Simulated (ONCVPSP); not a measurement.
## indium: ONCV pseudisation with revPBE, scalar-relativistic reference atom.

| Item | Value |
| --- | --- |
| Element | In (Z = 49) |
| Generator | ONCVPSP 4.0.1 |
| Type | optimised norm-conserving Vanderbilt (ONCV) |
| Functional | revPBE |
| Relativity | scalar-relativistic |
| Frozen core | [Kr] |
| Valence charge | 13 |
| Reference configuration | 4d10 5s1 5p2 |
| Partial waves | 5s: rc 2.15 bohr, ncon 4, nbas 8, qcut 3.7 1/bohr, 2 projectors, debl 3.6 Ha; 5p: rc 3.05 bohr, ncon 5, nbas 10, qcut 3 1/bohr, 2 projectors, debl 2 Ha; 4d: rc 1.50 bohr, ncon 4, nbas 9, qcut 12.7 1/bohr, local |
| Local potential | the d channel |
| Core correction | none |

All-electron outer shells of the reference configuration (revPBE, scalar-relativistic, ld1.x):

| shell | level (eV) | outermost node (bohr) | outermost maximum (bohr) |
| --- | --- | --- | --- |
| 4s | -121.35 | 0.41 | 0.77 |
| 4p | -79.81 | 0.42 | 0.82 |
| 4d | -20.23 | 0.40 | 0.94 |
| 5s | -9.12 | 1.02 | 2.13 |
| 5p | -3.16 | 1.14 | 2.81 |

(1) Does this generation succeed?

Results:

(1) No. ONCVPSP 4.0.1 stopped with "ERROR pspot: first pseudo wave function has node, program will stop": the optimised pseudo-wave of the first projector has a node, so the radial equation cannot be inverted for a potential. It happened in the s channel.

Run time: the ONCVPSP run behind this lasted 0.28 s of wall time on one thread (processor not recorded).
